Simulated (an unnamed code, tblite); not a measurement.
Forces on SiHMe2(SiMe3) (C₅H₁₆Si₂) at its r2SCAN-D4/def2-SVP geometry. The state is a singlet with charge 0.

The xTB rows come from tblite.

GFN1-xTB (tblite), largest force 0.97 eV/Å:

```xyz
23
positions Å, forces eV/Å
Si    0.470    1.032   -0.920    0.495    0.196    0.808
H     1.489    2.050   -0.484   -0.367   -0.273   -0.348
C     1.177    0.076   -2.393    0.120    0.084   -0.175
H     1.399    0.751   -3.236    0.033   -0.300    0.018
H     0.461   -0.683   -2.750    0.269    0.099   -0.068
H     2.111   -0.444   -2.125   -0.176    0.028   -0.240
C    -1.097    1.952   -1.450   -0.012    0.193   -0.120
H    -1.511    2.552   -0.623   -0.071   -0.062   -0.285
H    -1.878    1.245   -1.775    0.037    0.290    0.027
H    -0.893    2.636   -2.291   -0.261   -0.056    0.141
Si    0.010   -0.426    0.871    0.155    0.498   -0.620
C    -0.716    0.537    2.328   -0.138    0.036    0.326
C    -1.246   -1.724    0.304   -0.221   -0.304    0.054
C     1.592   -1.301    1.426    0.192   -0.225    0.197
H    -0.941   -0.139    3.171   -0.030    0.317   -0.034
H    -1.653    1.045    2.049    0.185   -0.035    0.241
H    -0.015    1.305    2.693   -0.277   -0.106    0.065
H    -2.190   -1.258   -0.023    0.133   -0.276    0.028
H    -0.858   -2.321   -0.537   -0.251    0.030    0.176
H    -1.485   -2.421    1.125   -0.104    0.017   -0.304
H     2.037   -1.888    0.606    0.051    0.070    0.293
H     2.351   -0.581    1.772   -0.032   -0.301   -0.031
H     1.384   -1.996    2.259    0.272    0.079   -0.150
```

GFN2-xTB (tblite), largest force 0.88 eV/Å:

```
Si 0.360 0.063 0.746
H -0.243 -0.176 -0.241
C 0.216 -0.227 -0.548
H -0.071 -0.385 0.326
H 0.378 0.341 0.116
H -0.457 0.247 -0.158
C -0.463 0.336 -0.264
H 0.183 -0.286 -0.424
H 0.326 0.383 0.135
H -0.191 -0.283 0.378
Si 0.141 0.521 -0.696
C -0.304 0.276 0.661
C -0.519 -0.614 -0.078
C 0.572 -0.420 0.320
H 0.062 0.404 -0.311
H 0.454 -0.232 0.177
H -0.370 -0.362 -0.147
H 0.438 -0.265 0.153
H -0.224 0.262 0.408
H 0.021 0.245 -0.451
H -0.186 0.274 0.426
H -0.341 -0.385 -0.160
H 0.217 0.283 -0.370
```

HF/def2-TZVP (unnamed code), largest force 0.58 eV/Å:

```
Si 0.184 0.301 -0.148
H -0.199 -0.192 -0.102
C 0.210 -0.226 -0.434
H -0.111 -0.364 0.432
H 0.379 0.392 0.167
H -0.482 0.271 -0.148
C -0.412 0.287 -0.174
H 0.212 -0.306 -0.436
H 0.393 0.378 0.157
H -0.121 -0.353 0.438
Si -0.049 -0.144 0.167
C -0.212 0.248 0.445
C -0.368 -0.408 -0.112
C 0.442 -0.271 0.191
H 0.112 0.368 -0.423
H 0.481 -0.261 0.156
H -0.365 -0.391 -0.175
H 0.482 -0.251 0.170
H -0.209 0.300 0.437
H 0.109 0.349 -0.440
H -0.223 0.296 0.431
H -0.381 -0.378 -0.171
H 0.130 0.356 -0.429
```

Wall-clock times with 23 atoms in the input: unnamed code, 9 s on 4 threads, on Arm Neoverse V2. Each time covers all that its run computed. The hosts were shared with other jobs. The unnamed code was a development build.
